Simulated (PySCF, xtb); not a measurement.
bromotrifluoromethane (CBrF3), SMILES FC(F)(Br)F.

xtb with GFN2-xTB at its own geometry gives an orbital gap of 5.18 eV and a dipole moment of 1.03 D.

Geometry optimised at B3LYP-D3(BJ)/def2-SVP.

**Question.** What does HF/def2-TZVP (PySCF) give? (The exact figures need the calculation; the answer reports its results.)

**Answer.** gap 15.35 eV (levels -12.42 and 2.93 eV), dipole 0.59 D.
